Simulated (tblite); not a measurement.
Compound: C2H8GeOSi2.
Atom-mapped SMILES: `[O:1]=[CH:2][Si@@H:3]1[CH2:4][SiH2:5][GeH2:6]1` (hydrogens: H7 on C2; H8 on Si3; H9, H10 on C4; H11, H12 on Si5; H13, H14 on Ge6)

Computed with GFN2-xTB (tblite), gas phase: L-BFGS steps from a force-field or distance-geometry start until the largest atomic force falls under 0.01 eV/Å.

Step 47: E = -482.6534 eV
```
atom  x, y, z in Å  |  force x, y, z in eV/Å
O1      1.8140    1.0797    1.5550   -0.002  -0.101   0.010
C2      2.0415   -0.0368    1.1523    0.037   0.006  -0.055
Si3     0.7433   -0.9638    0.1021   -0.030  -0.041   0.106
C4      0.2923    0.1959   -1.3683   -0.026   0.045  -0.029
Si5    -1.4584    0.8712   -0.8983   -0.005   0.054  -0.104
Ge6    -1.3602   -0.4451    1.0596   -0.015  -0.038   0.010
H7      3.0056   -0.5285    1.4122   -0.051   0.070   0.018
H8      1.2892   -2.2742   -0.2782    0.012   0.011  -0.004
H9      0.2974   -0.3323   -2.3201   -0.028   0.004  -0.021
H10     1.0100    1.0074   -1.4726    0.031   0.015  -0.023
H11    -1.5023    2.3300   -0.7683    0.028  -0.034   0.001
H12    -2.4561    0.4766   -1.9045    0.022   0.009   0.030
H13    -2.3926   -1.5401    1.2675    0.026  -0.043   0.000
H14    -1.3243    0.1594    2.4394    0.002   0.042   0.061
```

Step 48: E = -482.6549 eV
```
atom  x, y, z in Å  |  force x, y, z in eV/Å
O1      1.7640    1.0742    1.5674    0.005  -0.143   0.013
C2      2.0255   -0.0319    1.1548    0.047   0.055  -0.084
Si3     0.7451   -0.9752    0.0948   -0.036  -0.063   0.128
C4      0.2888    0.1862   -1.3743    0.033   0.006   0.003
Si5    -1.4503    0.8770   -0.8895   -0.013   0.061  -0.117
Ge6    -1.3533   -0.4469    1.0615    0.003  -0.038   0.011
H7      3.0097   -0.4909    1.4020   -0.088   0.064   0.015
H8      1.3023   -2.2844   -0.2799    0.002   0.042   0.000
H9      0.2843   -0.3465   -2.3233   -0.038   0.011  -0.032
H10     1.0159    0.9880   -1.4838    0.030   0.035  -0.039
H11    -1.4783    2.3356   -0.7581    0.029  -0.026   0.004
H12    -2.4505    0.4964   -1.8982    0.010   0.006   0.033
H13    -2.3974   -1.5319    1.2596    0.020  -0.047   0.010
H14    -1.3064    0.1498    2.4445   -0.005   0.035   0.055
```

Task: Estimate the geometry and energy of step 49. (The exact step hangs on the optimiser's Hessian estimate; all steps are aligned on step 48, rigid shifts and turns removed.)

Result: E = -482.6572 eV, largest force 0.160 eV/Å
```
atom  x, y, z in Å  |  force x, y, z in eV/Å
O1      1.7117    1.0652    1.5805    0.007  -0.159   0.014
C2      2.0096   -0.0277    1.1558    0.039   0.108  -0.092
Si3     0.7459   -0.9875    0.0893   -0.041  -0.070   0.111
C4      0.2848    0.1768   -1.3806    0.112  -0.053   0.045
Si5    -1.4415    0.8840   -0.8824   -0.009   0.043  -0.091
Ge6    -1.3465   -0.4486    1.0642    0.016  -0.010   0.016
H7      3.0128   -0.4494    1.3922   -0.103   0.037   0.004
H8      1.3156   -2.2944   -0.2819   -0.009   0.071   0.004
H9      0.2694   -0.3609   -2.3267   -0.043   0.020  -0.034
H10     1.0225    0.9678   -1.4959    0.021   0.048  -0.054
H11    -1.4526    2.3409   -0.7481    0.028   0.002   0.009
H12    -2.4441    0.5177   -1.8918   -0.018  -0.001   0.019
H13    -2.3998   -1.5260    1.2515    0.013  -0.049   0.023
H14    -1.2884    0.1417    2.4517   -0.014   0.014   0.027
```

The energy changes by -0.0023 eV. The first-order estimate −F·Δx gives -0.0030 eV and the mean of the old and new forces, exact on a quadratic surface, -0.0022 eV. The step makes an angle of 84° with the force vector and moves no atom by more than 0.055 Å.

The cost below is that of the whole relaxation. Hardware: Arm Neoverse V1, one thread, shared host with 32 logical CPUs at a one-minute load of 16. Cost: 0.89 s.
